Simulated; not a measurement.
Coulomb parameter of the 5f shell of the einsteinium ion Es2+ in the model configuration [Rn] 5f9.5 6d1.5, as a second difference U = [E(n + 1) + E(n - 1) - 2 E(n)] / (1)^2 with all orbitals relaxed. "Bare": the charge of the atom changes with n. "Screened": the 6d shell takes up the change at fixed total charge, which measures U(5f,5f) + U(6d,6d) - 2 U(5f,6d). All-electron calculation, scalar-relativistic Kohn-Sham, PBEsol, spin-unpolarised, spherical densities, point nucleus. Program: a radial shooting solver on a logarithmic mesh with Libxc functionals.

| case | configuration | E - E(n) (eV) |
|---|---|---|
| start | [Rn] 5f9.5 6d1.5 | 0.000 |
| bare +1 | [Rn] 5f10.5 6d1.5 | -18.892 |
| bare -1 | [Rn] 5f8.5 6d1.5 | 33.258 |
| screened +1 | [Rn] 5f10.5 6d0.5 | -8.947 |
| screened -1 | [Rn] 5f8.5 6d2.5 | 12.047 |

U(bare) = 14.367 eV, U(screened by 6d) = 3.100 eV, against the Slater integral F0(5f,5f) = 22.882 eV with frozen orbitals.

Time and hardware: 5 timed runs behind this needed 0.19 to 0.21 s of wall time each (median 0.2 s), on one thread of Arm Neoverse V2. The hosts were shared with other jobs.
